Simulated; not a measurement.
Results of a calculation; reference values are marked as such.
Gd II, configuration [Xe] 4f7 5d1 6s1 (the NIST ground configuration). Level of theory: non-relativistic Kohn-Sham, B86b exchange with PBE correlation, spin-polarised, spherical densities, point nucleus; open shells are filled with parallel spins first (spin-orbit coupling, left out, can overturn this in heavy ions); relativity is left out, which matters for an element this heavy (a radial shooting solver on a logarithmic mesh with Libxc functionals).

Local quantities along the radius. ELF = 1/(1 + alpha^2) is the electron localisation function; alpha = (tau - tau_W)/tau_unif compares the Pauli kinetic energy density with that of the uniform gas (summed over spins); 4 pi r^2 rho is in e/bohr; r v_xc is r times the local exchange-correlation potential of spin up (hartree bohr).

| r (bohr) | ELF | alpha | 4 pi r^2 rho | r v_xc |
|---|---|---|---|---|
| 0.001061 | 1.000 | 0.02200 | 2.306 | -0.09562 |
| 0.00145 | 0.999 | 0.02352 | 4.096 | -0.1154 |
| 0.001965 | 0.999 | 0.02570 | 7.043 | -0.1407 |
| 0.002663 | 0.999 | 0.02899 | 11.83 | -0.1731 |
| 0.003609 | 0.999 | 0.03415 | 19.25 | -0.2138 |
| 0.004931 | 0.998 | 0.04295 | 30.36 | -0.2649 |
| 0.006682 | 0.997 | 0.05824 | 44.63 | -0.3231 |
| 0.009056 | 0.992 | 0.08787 | 60.74 | -0.3866 |
| 0.01237 | 0.977 | 0.1546 | 75.06 | -0.4507 |
| 0.01677 | 0.910 | 0.3141 | 81.46 | -0.5023 |
| 0.02273 | 0.666 | 0.7076 | 78.40 | -0.5360 |
| 0.0308 | 0.361 | 1.331 | 73.36 | -0.5568 |
| 0.04208 | 0.383 | 1.270 | 80.93 | -0.6294 |
| 0.05702 | 0.645 | 0.7419 | 101.5 | -0.7936 |
| 0.07728 | 0.718 | 0.6271 | 110.0 | -0.9040 |
| 0.1056 | 0.466 | 1.071 | 93.25 | -0.9138 |
| 0.1431 | 0.392 | 1.244 | 87.33 | -0.9745 |
| 0.1939 | 0.688 | 0.6733 | 97.92 | -1.195 |
| 0.2628 | 0.641 | 0.7481 | 73.77 | -1.194 |
| 0.3591 | 0.228 | 1.842 | 42.35 | -1.040 |
| 0.4866 | 0.632 | 0.7626 | 48.88 | -1.358 |
| 0.6595 | 0.706 | 0.6456 | 41.04 | -1.435 |
| 0.901 | 0.352 | 1.356 | 19.00 | -1.220 |
| 1.221 | 0.425 | 1.163 | 11.19 | -1.162 |
| 1.655 | 0.668 | 0.7056 | 7.116 | -1.123 |
| 2.243 | 0.392 | 1.247 | 2.772 | -0.9168 |
| 3.064 | 0.215 | 1.909 | 0.9034 | -0.7583 |
| 4.153 | 0.533 | 0.9357 | 0.3879 | -0.6743 |
| 5.628 | 0.618 | 0.7866 | 0.1063 | -0.4974 |
| 7.689 | 0.246 | 1.751 | 0.01060 | -0.3569 |
| 10.42 | 0.009 | 10.45 | 0.0002969 | -0.1652 |

On this mesh the ELF has minima near r = 0.036, 0.12, 0.36, 1.0, 3.1 bohr, which separate the shells, and maxima near 0.066 (0.72), 0.23 (0.73), 0.57 (0.74), 1.7 (0.67), 4.8 (0.63).

Self-consistent cycle (total energy in hartree, residual of the potential): 1: -10823.13016, 4e+00; 2: -10823.97080, 2e+00; 3: -10824.27265, 5e-01; 4: -10824.27383, 8e-02; 5: -10824.27469, 3e-02; 6: -10824.27478, 2e-02; 7: -10824.27487, 4e-03; 8: -10824.27488, 3e-03; 9: -10824.27488, 1e-04; 10: -10824.27488, 2e-06; 11: -10824.27488, 3e-06; 12: -10824.27488, 5e-08; 13: -10824.27488, 9e-09.

The calculation behind this took 0.23 s (wall time) on one thread (processor not recorded).
